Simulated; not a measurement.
C6H12BO2, charge +1, singlet, geometry from GFN2-xTB (a state made from the parent by changing its charge); HF/STO-3G.

The input:
Input:
```yaml
crystal:
  periodic: [false, false, false]
  atoms:
    - {symbol: C, position_ang: [1.49202579, 1.21349012, -0.64470143]}
    - {symbol: C, position_ang: [0.79342459, -0.05676484, -0.21146057]}
    - {symbol: C, position_ang: [1.32126196, -1.26917907, -0.93992452]}
    - {symbol: O, position_ang: [1.20805843, -0.24802578, 1.26640390]}
    - {symbol: B, position_ang: [0.08172798, 0.01706875, 1.77838249]}
    - {symbol: O, position_ang: [-1.08704255, 0.27329974, 1.36687474]}
    - {symbol: C, position_ang: [-0.80952369, 0.05340257, -0.13885228]}
    - {symbol: C, position_ang: [-1.54379516, -1.22430206, -0.48178847]}
    - {symbol: C, position_ang: [-1.40301144, 1.25210583, -0.83892589]}
    - {symbol: H, position_ang: [2.56542186, 1.08621440, -0.52444815]}
    - {symbol: H, position_ang: [1.18631217, 2.06958749, -0.04996221]}
    - {symbol: H, position_ang: [1.28877669, 1.41363096, -1.69324165]}
    - {symbol: H, position_ang: [0.93776721, -2.19915933, -0.53375553]}
    - {symbol: H, position_ang: [2.40548611, -1.28784483, -0.86298552]}
    - {symbol: H, position_ang: [1.05365341, -1.20402808, -1.99174852]}
    - {symbol: H, position_ang: [-2.60175074, -1.09380162, -0.26606015]}
    - {symbol: H, position_ang: [-1.43738874, -1.44466833, -1.54052334]}
    - {symbol: H, position_ang: [-1.18407259, -2.06911976, 0.09869495]}
    - {symbol: H, position_ang: [-0.98470160, 2.18935716, -0.48752644]}
    - {symbol: H, position_ang: [-1.23293681, 1.16658505, -1.90941809]}
    - {symbol: H, position_ang: [-2.47562624, 1.27319618, -0.66324802]}
basis:
  gaussian:
    orbitals: STO-3G
hamiltonian:
  xc: hf
total_charge: 1
```

What the program printed (banner, timings and long lists left out):

```
Functional definition: HF
827 factors; integrals over basis functions are off by at most 3.6e-5 eV
mean field evaluation 1: about -10971.3496 eV, gradient 3.6e1 eV
mean field evaluation 2: about -10971.9131 eV, gradient 3.6e1 eV
mean field evaluation 4: about -10976.2837 eV, gradient 2.4e0 eV
mean field evaluation 8: about -10976.3109 eV, gradient 1.7e-4 eV
mean field -10976.31090843 eV, -403.3719858740 hartree, gradient 7.2e-6 eV, S^2 0.000000; 0 other end points of the search recorded, 0 dependent functions left out
reference -10976.31090843 eV, -403.3719858740 hartree; 34, 34 occupied and 23, 23 virtual orbitals, 827 factors
Total energy: -10976.31090843 eV, -403.3719858740 hartree
```
